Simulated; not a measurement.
Task: Species: neutral moscovium. Configuration: [Rn] 5f14 6d10 7s2 7p3 (a chosen configuration; the ground configuration is not known). All-electron calculation, scalar-relativistic Kohn-Sham, BLYP, spin-polarised, spherical densities, finite nucleus; open shells are filled with parallel spins first (spin-orbit coupling, left out, can overturn this in heavy ions); Fermi nuclear charge, rms radius 6.1 fm (estimated from 0.836 A^(1/3) + 0.57 fm). Program: a radial shooting solver on a logarithmic mesh with Libxc functionals. Some entries of the table are withheld. Estimate them.

| orbital | occ. | eigenvalue (hartree) | <r^2> (bohr^2) |
|---|---|---|---|
| 1s up | 1 | -7602.221 | 0.0001275 |
| 1s down | 1 | -7602.220 | 0.0001275 |
| 2s up | 1 | -1569.100 | 0.001846 |
| 2s down | 1 | -1569.099 | 0.001846 |
| 2p up | 3 | -1154.735 | 0.001988 |
| 2p down | 3 | -1154.734 | 0.001988 |
| 3s up | 1 | -423.4985 | 0.01210 |
| 3s down | 1 | -423.4980 | 0.01210 |
| 3p up | 3 | -313.4047 | 0.01490 |
| 3p down | 3 | -313.4042 | 0.01490 |
| 3d up | 5 | -250.3334 | 0.01282 |
| 3d down | 5 | -250.3330 | 0.01282 |
| 4s up | 1 | -122.7774 | 0.05397 |
| 4s down | 1 | -122.7767 | 0.05397 |
| 4p up | 3 | -87.20714 | 0.06976 |
| 4p down | 3 | -87.20649 | 0.06976 |
| 4d up | 5 | -63.24721 | 0.07539 |
| 4d down | 5 | -63.24654 | 0.07539 |
| 4f up | 7 | -41.51442 | 0.06765 |
| 4f down | 7 | -41.51378 | 0.06765 |
| 5s up | 1 | -32.84690 | 0.2060 |
| 5s down | 1 | -32.84569 | 0.2060 |
| 5p up | 3 | -20.92033 | 0.2808 |
| 5p down | 3 | -20.91922 | 0.2808 |
| 5d up | 5 | -12.09930 | 0.3577 |
| 5d down | 5 | -12.09792 | 0.3576 |
| 6s up | 1 | -6.47179 | 0.8257 |
| 6s down | 1 | -6.46863 | 0.8258 |
| 5f up | 7 | -4.09558 | 0.4974 |
| 5f down | 7 | -4.09367 | 0.4973 |
| 6p up | 3 | -3.14152 | (1) |
| 6p down | 3 | -3.13871 | (2) |
| 6d up | 5 | -0.78763 | 2.499 |
| 6d down | 5 | -0.77705 | 2.449 |
| 7s up | 1 | -0.68000 | 4.810 |
| 7s down | 1 | -0.64884 | 4.706 |
| 7p up | 3 | -0.16640 | 12.17 |
| 7p down | 0 | -0.12277 | 13.02 |

Result: 
(1) 6p up <r^2> (bohr^2): 1.296
(2) 6p down <r^2> (bohr^2): 1.295

Cost: the calculation behind this took 0.36 s (wall time) on one thread (processor not recorded).
